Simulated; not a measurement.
`CB[SiH2][AlH2]` + `[OH][AlH2]` → `[AlH2][O][SiH2][AlH2]` + `BC`  (cleavage of the Si–B bond)

Computed with an electronic-structure code on PBE0-D4/def2-TZVP structures; ΔE is electronic, products minus reactants. CCSD(T)/CBS adds triple-zeta CCSD(T) − MP2 to the extrapolated MP2 energy (def2 sets, frozen cores). This one scheme is used for every species. Functionals use def2-TZVPP. Each species was taken in one conformer, which may not be the lowest.

`CB[SiH2][AlH2]`:

Z-matrix (Å, degrees):
```
C
B 1 1.555
H 1 1.094 2 113.2
H 1 1.091 2 116.2 3 -128.6
H 1 1.103 2 104.8 3 113.7
Si 2 1.992 1 123.5 3 138.2
H 2 1.202 1 118.5 3 -38.4
Al 6 2.463 2 101.8 1 -89.7
H 6 1.491 2 115.0 1 152.3
H 6 1.494 2 113.6 1 25.4
H 8 1.590 6 119.7 2 78.9
H 8 1.589 6 121.4 2 -99.3
```

`[OH][AlH2]`:

Cartesian coordinates in Å:
```
O 0.790 0.778 -0.502
Al -0.236 -0.241 0.384
H 0.797 0.816 -1.456
H -1.249 -1.191 -0.379
H -0.101 -0.162 1.953
```

`[AlH2][O][SiH2][AlH2]`:

Cartesian coordinates in Å:
```
Al 0.968 -2.228 0.736
O -0.047 -1.003 0.197
Si -1.039 0.181 -0.337
Al 0.110 2.360 -0.450
H 1.834 -3.001 -0.337
H 1.006 -2.534 2.285
H -2.236 0.265 0.558
H -1.580 -0.195 -1.681
H -0.655 3.662 -0.951
H 1.638 2.494 -0.021
```

`BC`:

Cartesian coordinates in Å:
```
B -0.766 0.412 0.131
C 0.620 -0.244 -0.087
H -1.277 0.425 1.216
H -1.387 0.861 -0.790
H 1.267 -0.268 0.791
H 0.371 -1.299 -0.303
H 1.171 0.114 -0.958
```

```json
{"level": "revPBE-D4", "ΔE (kcal/mol)": "-16.4"}
{"level": "SCS-MP2/def2-QZVPP", "ΔE (kcal/mol)": "-26.2"}
```

What does CCSD(T)/CBS give? (Best estimate.)

Computed: -22.8 kcal/mol. The listed levels differ from it by 6.4, -3.4 kcal/mol.

Largest T1 diagnostic among the species: 0.014.

At CCSD(T), def2-SVP lies +2.1 kcal/mol from the extrapolated value and def2-TZVPP +0.1 kcal/mol. From PBE to PBE0 (25 % exact exchange), in def2-TZVPP and without D4, ΔE moves by −2.8 kcal/mol. In def2-TZVPP, CCSD(T) changes the Hartree–Fock value by +9.7 kcal/mol (the triples alone add +1.5 kcal/mol) and MP2 changes it by +8.4 kcal/mol.

CCSD(T)/CBS has its own doubt, a few kJ/mol and more with outer-core shells, so smaller differences from it don't rank the levels.

Wall times of runs on species here (5 to 12 atoms): CCSD(T)/def2-SVP single point (4 runs), 0.51 to 4.9 s each; PBE-D4/def2-TZVPP single point (4 runs), 0.7 to 4.3 s each; PBE0-D4/def2-TZVPP single point (4 runs), 0.7 to 5.5 s each; MP2/def2-QZVPP single point (2 runs), 26 to 39 s each; PBE0-D4/def2-TZVP relaxation (4 runs), 2.9 s to 1.7 min each; CCSD(T)/def2-TZVPP single point (4 runs), 2.9 s to 11 min each. They ran on 2 threads of Arm Neoverse V1 or Arm Neoverse V2 (where recorded). Some hosts were shared with other jobs. The program was a development build.
